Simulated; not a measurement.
Values are calculated unless marked as measured or tabulated.
The arsenic ion As4+, 29 electrons, occupied as [Ar] 3d10 4s1 (the NIST ground configuration). Code: a radial shooting solver on a logarithmic mesh with Libxc functionals. Model: scalar-relativistic Kohn-Sham, PBEsol, spin-polarised, spherical densities, finite nucleus; open shells are filled with parallel spins first; Fermi nuclear charge, rms radius 4.0968 fm.

Normalised radial functions P(r) = r R(r), r in bohr:

```
   r/bohr * 3s down, o 3d down, + 4s up (the largest magnitude, 1.44, reaches the edge; | marks zero, & curves that meet)
 0.001731                             o+*
 0.001983                             o+*
 0.002254                             o+*
 0.002582                             o+*
 0.002935                             o+*
 0.003362                             o+ *
 0.003821                             o+ *
 0.004378                             o+  *
 0.004976                             o+  *
 0.005701                             o + *
 0.006479                             o +  *
 0.007423                             o +  *
 0.008437                             o +   *
 0.009589                             o +   *
  0.01099                             o +    *
  0.01249                             o  +   *
  0.01431                             o  +    *
  0.01626                             o  +    *
  0.01863                             o  +    *
  0.02117                             o  +    *
  0.02426                             o  +    *
  0.02757                             o  +    *
  0.03158                             o  +    *
   0.0359                             o +    *
  0.04113                             o +  *
  0.04674                             |&  *
  0.05312                             |&*
  0.06086                            *+o
  0.06917                          * +| o
  0.07925                       *   + | o
  0.09007                    *     +  |  o
   0.1032                 *       +   |   o
   0.1173               *        +    |    o
   0.1344              *         +    |     o
   0.1527               *        +    |       o
    0.175                 *       +   |         o
   0.1989                    *     +  |           o
    0.226                         *  +|             o
    0.259                             |+*             o
   0.2943                             |   +    *         o
   0.3372                             |     +         *   o
   0.3832                             |       +            *o
   0.4391                             |       +              o *
    0.499                             |       +              o   *
   0.5717                             |     +               o    *
   0.6498                             |  +                 o  *
   0.7444                            +|                  o*
   0.8461                        +    |               &
   0.9694                    +        |           * o
    1.102                +            |       *  o
    1.252              +              |    *   o
    1.435            +                |  *  o
     1.63             +               |*  o
    1.868              +              |* o
    2.123                 +           * o
    2.432                    +        *o
    2.765                       +     &
    3.167                         +   &
      3.6                           + &
    4.124                            +&
    4.687                             &
     5.37                             &
    6.104                             &
```

3s down: eigenvalue -240.09 eV, 2 radial nodes at r = 0.0588, 0.248 bohr, <r> = 0.598 bohr, 90 % of the charge inside 0.893 bohr. 3d down: eigenvalue -90.413 eV, 0 radial nodes, <r> = 0.664 bohr, 90 % of the charge inside 1.11 bohr. 4s up: eigenvalue -57.786 eV, 3 radial nodes at r = 0.0585, 0.240, 0.728 bohr, <r> = 1.67 bohr, 90 % of the charge inside 2.42 bohr.

The run behind this needed 0.15 s (wall time) on one thread (processor not recorded).
